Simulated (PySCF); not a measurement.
Isomers of C11H12. Computed with PySCF, PBE0-D3(BJ)/def2-SVP geometry optimisation, gas phase. Energies are electronic, without zero-point or thermal terms, for one conformer each. No frequencies were run at this level. Point groups hold within 0.08 Å.

**Question.** Rank from lowest to highest electronic energy at this level (kcal/mol).
A. `[CH2:1]=[CH:2][c:3]1[cH:4][cH:5][cH:6][c:7]([CH:8]2[CH2:9][CH2:10]2)[cH:11]1` with C1–C2–C3–C4 -1°, C6–C7–C8–C9 -34°
B. `[CH:1]#[C:2][C:3](=[CH2:4])[CH2:5][C:6](=[CH2:7])/[CH:8]=[CH:9]/[CH:10]=[CH2:11]` with C2–C3–C5–C6 -53°, C3–C5–C6–C7 109°, C5–C6–C8–C9 0°, C8–C9–C10–C11 -179°
C. `[CH:1]#[C:2][c:3]1[cH:4][c:5]([CH3:6])[cH:7][cH:8][c:9]1[CH2:10][CH3:11]` with C8–C9–C10–C11 98°

**Answer.** A (0.0), C (9.3), B (75.0).

As drawn, the lowest has an aromatic ring and a three-membered ring, which the highest lacks; the highest has a C≡C bond, which the lowest lacks.

| SMILES | E (Eh) | E rel (kcal/mol) | dipole (D) | point group | A, B, C (MHz) |
| --- | --- | --- | --- | --- | --- |
| C=Cc1cccc(C2CC2)c1 | -425.55722 | 0.0 | 0.68 | – | 2940, 603.0, 520.8 |
| C#Cc1cc(C)ccc1CC | -425.54232 | 9.3 | 0.67 | C1 | 1760, 836.5, 600.6 |
| C#CC(=C)CC(=C)/C=C/C=C | -425.43772 | 75.0 | 0.26 | C1 | 1447, 684.4, 563.7 |

Time and hardware: 3 timed runs behind this (PBE0-D3(BJ)/def2-SVP geometry optimisation; inputs of 23 atoms) took 3.1 to 13 min of wall time each, on 1 to 2 threads of Intel Xeon Platinum 8259CL (where recorded). Some hosts were shared with other jobs.
